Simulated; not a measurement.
Starting geometry of a relaxation: GeH2(OH)2, start shape: trigonal monopyramidal, second arrangement of the ligands; pre-relaxed with PBE0/def2-TZVP. The geometry shown is the pre-relaxed one.

```xyz
7

Ge    -0.2511     0.0000    -0.4136
O     -0.2727     0.0000     1.3648
H     -1.1486     0.0000     1.7554
O      1.4753     0.0000    -0.7847
H      1.9952     0.0000     0.0235
H     -0.8990     1.2801    -0.9726
H     -0.8990    -1.2801    -0.9726
```
Charge 0, spin multiplicity 1.

### Question
Where does a relaxation with frozen-core MP2/def2-TZVP, restricted take it?

### Answer
After 6 energy evaluations the energy has fallen by 0.08 kcal/mol and the intended bonds are there, in a shape that is tetrahedral. The end point (Cs): first-order saddle, 207i cm⁻¹. The lowest imaginary mode moves mainly H5, H3. The symmetry of the start probably held the run here.
Followed downhill from there, the structure relaxes by a further 0.87 kcal/mol and now the bonds are those of the previous point, in a shape that is tetrahedral (now against before: sorted bond angles differing by up to 9°; H–O–Ge–O torsions 80° against 0/180°). The end point (Cs): minimum.

Final geometry:
Distances (Å): Ge1–O2 1.775, Ge1–O4 1.775, Ge1–H6 1.516, Ge1–H7 1.532, O2–H3 0.964, O4–H5 0.964; angles (°): O2–Ge1–O4 111.5, O2–Ge1–H6 105.4, O2–Ge1–H7 109.1, O4–Ge1–H6 105.4, O4–Ge1–H7 109.2, H6–Ge1–H7 116.2, Ge1–O2–H3 113.2, Ge1–O4–H5 113.2.

Another start of this set ends 1.40 kcal/mol lower at this level (tetrahedral; that end against this one: another conformation, H–O–Ge–O torsions 62/63° against 80°; C2). Bonds are judged by distance (1.2 times the sum of covalent radii, 1.32 for bridging hydrogen, 1.5 where pieces are held stiffly; atoms across a flat four-ring of two O, N, S or halogen bridges, and doubly bridged s-block atoms, are not joined).
